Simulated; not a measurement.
Consider the redistribution: `[CH3][Ti]([Cl])([Cl])[Cl]` + `[OH][GeH2][Br]` → `[CH3][Ti]([OH])([Cl])[Cl]` + `[Cl][GeH2][Br]`.

Program: an electronic-structure code. Geometries: PBE0-D4/def2-TZVP. ΔE: electronic, gas phase. CCSD(T)/CBS adds triple-zeta CCSD(T) − MP2 to the extrapolated MP2 energy (def2 sets, frozen cores). DFT in def2-TZVPP. For Br, Ge, Ti outer-core shells are correlated without core-valence functions, which leaves a few kJ/mol of doubt a bond. Scalar relativity is left out up to krypton. Each species was taken in one conformer, which may not be the lowest.

`[CH3][Ti]([Cl])([Cl])[Cl]`:

```xyz
8

C    -0.994   -0.390   -0.228
Ti    0.847    0.332    0.194
Cl    1.813    0.577   -1.741
Cl    0.488    2.212    1.232
Cl    1.775   -1.188    1.445
H    -1.515    0.335   -0.859
H    -0.880   -1.342   -0.754
H    -1.533   -0.536    0.712
```

`[OH][GeH2][Br]`:

Cartesian coordinates in Å:
```
O 0.359 -0.920 1.026
Ge -0.229 0.378 -0.018
Br -0.538 -0.447 -2.154
H 1.188 -1.300 0.724
H 0.803 1.508 -0.139
H -1.583 0.782 0.560
```

`[CH3][Ti]([OH])([Cl])[Cl]`:

Cartesian coordinates in Å:
```
C -1.269 0.158 -0.393
Ti 0.682 -0.307 -0.049
O 1.146 0.677 1.325
Cl 0.722 -2.459 0.383
Cl 1.760 0.224 -1.887
H -1.342 1.228 -0.606
H -1.630 -0.424 -1.245
H -1.849 -0.084 0.502
H 1.780 0.987 1.970
```

`[Cl][GeH2][Br]`:

Cartesian coordinates in Å:
```
Cl 1.621 -1.216 -0.343
Ge 0.026 0.183 -0.053
Br -1.750 -0.916 0.895
H 0.508 1.252 0.928
H -0.405 0.698 -1.426
```

```
          level  ΔE (kJ/mol)  difference from CCSD(T)/CBS
    LDA (SPW92)        -20.3                         -4.9
         PBE-D4        -19.0                         -3.6
        BLYP-D4        -17.7                         -2.3
         B97M-V        -13.7                          1.7
     r2SCAN0-D4        -18.4                         -3.0
       BHLYP-D4        -20.8                         -5.4
        ωB97X-V        -23.6                         -8.2
   MP2/def2-SVP        -24.5                         -9.1
CCSD/def2-TZVPP        -19.4                         -4.0
  MP2/CBS(def2)         -9.2                          6.2
    CCSD(T)/CBS        -15.4                            0
```

Largest T1 diagnostic among the species: 0.022, so the coupled-cluster value is less sure than usual.

In def2-TZVPP, CCSD(T) changes the Hartree–Fock value by +7.7 kJ/mol (the triples alone add +3.6 kJ/mol) and MP2 changes it by +13.9 kJ/mol. Leaving LDA and LC-ωPBE aside and taking each functional with its dispersion term where it has one, the values spread over 9.9 kJ/mol, from ωB97X-V to B97M-V.

CCSD(T)/CBS has its own doubt, a few kJ/mol and more with outer-core shells, so smaller differences from it don't rank the levels.

Wall times of runs on species here (5 to 9 atoms): BLYP-D4/def2-TZVPP single point (4 runs), 0.75 to 2.5 s each; LC-wPBE/def2-TZVPP single point (3 runs), 1 to 3.3 s each; PBE0-D4/def2-TZVPP single point (4 runs), 1.1 to 4.3 s each; B97M-V/def2-TZVPP single point (4 runs), 3 to 8.5 s each; PBE0-D4/def2-TZVP relaxation (4 runs), 9 to 29 s each; CCSD(T)/def2-TZVPP single point (4 runs), 25 s to 3.6 min each. They ran on 2 to 4 threads of various AMD EPYC and Intel Xeon processors (where recorded). Some hosts were shared with other jobs. The program was a development build.
